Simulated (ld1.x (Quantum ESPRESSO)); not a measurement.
# Building the PAW potential for Bi (Z = 83) (PBEsol, scalar-relativistic).

ld1.x (Quantum ESPRESSO) 7.5 input, shortened:

```
&input
   title='Bi', zed=83., rel=1, dft='PBESOL', iswitch=3,
   config='[Xe] 4f14 5d10 5f-2 6s2 6p3'
 /
 &inputp
   pseudotype=3, lpaw=.true., tm=.true., lloc=-1, rcloc=1.50,
   nlcc=.true., new_core_ps=.true.,
   which_augfun='PSQ', rmatch_augfun_nc=.true.
 /
8
6S  1  0   2.00   0.00  1.50  1.65  0.0
6S  1  0   0.00  -0.50  1.50  1.65  0.0
6P  2  1   3.00   0.00  2.00  2.15  0.0
6P  2  1   0.00   0.80  2.00  2.15  0.0
5D  3  2  10.00   0.00  0.95  1.20  0.0
5D  3  2   0.00  -1.30  0.95  1.20  0.0
5F  4  3  -2.00   0.05  1.65  2.05  0.0
5F  4  3  -2.00   1.95  1.65  2.05  0.0
 &test
   configts(1)='5d10 6s2 6p3'
 /
```

(1) Does this generation succeed?

Results:

(1) No. ld1.x (Quantum ESPRESSO) 7.5 stopped with "run_pseudo: Errors in PS-KS equation": the pseudo-atom solver did not find the valence states with the expected number of nodes, which is the usual sign of a ghost state. Before that it printed "Warning: n=1, l=0 expected 0 nodes, found 1".

The calculation behind this lasted 0.87 s of wall time on one thread (processor not recorded).
